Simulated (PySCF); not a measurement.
C4H8O2, SMILES O[C@@]1(C)C[C@@H]1O. Atoms are numbered in the order given.

```xyz
14

C      1.3237    -0.9357     0.4020
C      0.4196     0.0119    -0.3499
O      0.6512     0.0857    -1.7287
C      0.0113     1.3190     0.2644
C     -0.9989     0.2050     0.1015
O     -1.4279    -0.5079     1.2187
H      1.0584    -0.9665     1.4669
H      1.2212    -1.9594     0.0030
H      2.3741    -0.6241     0.2925
H      0.4452    -0.7804    -2.1011
H      0.3648     1.5278     1.2789
H     -0.0612     2.1792    -0.4066
H     -1.7366     0.3236    -0.7052
H     -1.9871     0.0757     1.7439
```
Charge 0, spin multiplicity 1.

Geometry optimised at ωB97X-D3(BJ)/def2-SVP. The structure was generated by enumeration; whether it is a known compound was not checked. The values are those of a single conformer.

Method: ωB97X/def2-TZVP run with PySCF.

Atomic charges (e):

```tsv
atom	Mulliken	IAO	meta-Löwdin
C1	-0.36	-0.42	-0.34
C2	0.21	0.22	0.23
O3	-0.45	-0.55	-0.53
C4	-0.27	-0.33	-0.27
C5	-0.02	0.05	0.07
O6	-0.46	-0.55	-0.53
H7	0.13	0.15	0.13
H8	0.10	0.13	0.10
H9	0.13	0.14	0.11
H10	0.32	0.36	0.34
H11	0.13	0.15	0.12
H12	0.13	0.16	0.13
H13	0.10	0.13	0.10
H14	0.32	0.36	0.34
```

Problem. Give the Mayer and Wiberg (Löwdin basis) orders of the bonds. (An estimate is asked for; the answer gives what the named calculation found.)

Solution. 
| bond | Mayer | Wiberg |
|---|---|---|
| C1–C2 | 0.98 | 1.22 |
| C2–O3 | 1.05 | 1.54 |
| C2–C4 | 0.91 | 1.19 |
| C2–C5 | 0.90 | 1.15 |
| C4–C5 | 0.95 | 1.22 |
| C5–O6 | 1.09 | 1.60 |
| C1–H7 | 0.97 | 0.89 |
| C1–H8 | 0.97 | 0.90 |
| C1–H9 | 0.98 | 0.90 |
| O3–H10 | 0.89 | 1.01 |
| C4–H11 | 0.97 | 0.86 |
| C4–H12 | 0.96 | 0.86 |
| C5–H13 | 0.99 | 0.84 |
| O6–H14 | 0.89 | 1.01 |
